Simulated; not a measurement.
Isolated molecules relaxed with PBE0-D4/def2-TZVP; ΔE leaves out vibrations. CCSD(T)/CBS is the MP2 limit (def2-TZVPP, def2-QZVPP) plus CCSD(T) − MP2 in def2-TZVPP, frozen cores. This one scheme is used for every species. Functionals use def2-TZVPP. For Ga, Se outer-core shells are correlated without core-valence functions, which leaves a few kJ/mol of doubt a bond. Scalar relativity is left out up to krypton. One conformer a species, not always the lowest.

Reaction (hydrogenolysis of a Ga–Cl bond): `[CH3][Ga]([Cl])[SeH]` + H₂ → `[CH3][GaH][SeH]` + HCl

`[CH3][Ga]([Cl])[SeH]`:

Cartesian coordinates in Å:
```
C 0.064 -0.698 1.286
Ga 0.024 0.087 -0.499
Cl 0.511 -1.142 -2.201
Se -0.512 2.285 -1.007
H -0.200 0.036 2.047
H -0.638 -1.533 1.329
H 1.064 -1.085 1.488
H -0.313 2.050 -2.442
```

H₂:

Cartesian coordinates in Å:
```
H -0.005 -0.370 -0.046
H 0.005 0.370 0.046
```

`[CH3][GaH][SeH]`:

```xyz
8

C    -0.235    0.986   -0.602
Ga   -0.151   -0.225    0.938
Se    0.739   -2.366    0.690
H    -1.210    1.474   -0.650
H    -0.051    0.461   -1.539
H     0.521    1.768   -0.489
H    -0.625    0.092    2.396
H     1.011   -2.189   -0.743
```

HCl:

Z-matrix (Å, degrees):
```
Cl
H 1 1.279
```

| species | revPBE energy (Eh) |
| --- | --- |
| `[CH3][Ga]([Cl])[SeH]` | -4826.82137 |
| H₂ | -1.17659 |
| `[CH3][GaH][SeH]` | -4367.22279 |
| HCl | -460.73583 |

Problem. Work out ΔE.

Solution. ΔE = (-4367.22279) + (-460.73583) − (-4826.82137) − (-1.17659) = 0.03934 Eh = +24.7 kcal/mol. CCSD(T)/CBS gives +26.4 kcal/mol.

Largest T1 diagnostic among the species: 0.011.

Leaving LDA and LC-ωPBE aside and taking each functional with its dispersion term where it has one, the values, not all of them listed here, spread over 2.6 kcal/mol, from B97M-V to r2SCAN-D4. LDA lies −1.0 kcal/mol from PBE without D4. The D4 term adds +1.8 kcal/mol with B3LYP and +1.0 kcal/mol with PBE0; it sums over pairs of atoms, weighted by their polarisabilities, and B3LYP, whose exchange is more repulsive, gets the larger term.

B3LYP here is the variant with VWN-RPA as its local correlation; programs differ in this.

Wall-clock times of runs on species here (2 to 8 atoms): CCSD(T)/def2-QZVPP single point (2 runs), 0.15 to 0.95 s each on 2 threads; r2SCAN-D4/def2-TZVPP single point (4 runs), 0.2 to 3 s each on 2 to 4 threads; LC-wPBE/def2-TZVPP single point (2 runs), 1.1 to 2 s each on 4 threads; PBE0-D4/def2-TZVP relaxation (4 runs), 0.15 to 58 s each on 2 to 4 threads; CCSD(T)/def2-TZVPP single point (4 runs), 0.1 to 88 s each on 2 to 4 threads; PBE0-D4/def2-TZVP vibrational analysis (4 runs), 0.15 s to 1.7 min each on 2 to 4 threads. They ran on Intel Xeon 6975P-C or Intel Xeon Platinum 8488C (where recorded). Some hosts were shared with other jobs. The program was a development build.
